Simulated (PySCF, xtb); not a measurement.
Isomers of CH4B2O. Gas-phase values, no solvent. One relaxed conformer stands for each flexible species; it need not be the lowest. Strings in code marks are SMILES.

Quantity: electronic energy of isomers of CH4B2O relative to `BCB=O`, in eV.

Level 1: B3LYP/3-21G // B3LYP-D3(BJ)/def2-TZVP (PySCF)
Level 2: PBE/6-31G* // B3LYP-D3(BJ)/def2-TZVP (PySCF)
Level 3: SVWN5/6-31G* // B3LYP-D3(BJ)/def2-TZVP (PySCF)
Level 4: GFN2-xTB (xtb)

| species | level 1 | level 2 | level 3 | level 4 |
|---|---|---|---|---|
| `BB1CO1` | 2.67 | 2.18 | 2.14 | 1.99 |
| `BOB=C` | 0.46 | 0.81 | 0.63 | 0.213 |
| `[H]/B=C/OB` | 3.01 | 3.00 | 2.89 | 2.10 |
| `C=BBO` | 1.78 | 1.88 | 1.84 | 2.37 |
| `B=BCO` | 5.95 | 5.63 | 6.27 | 5.21 |
| `OC1BB1` | 4.50 | 3.66 | 3.44 | 4.00 |
| `CBB=O` | 0.044 | 0.102 | 0.138 | 0.397 |
| `B=BOC` | 3.98 | 4.11 | 4.04 | 3.52 |
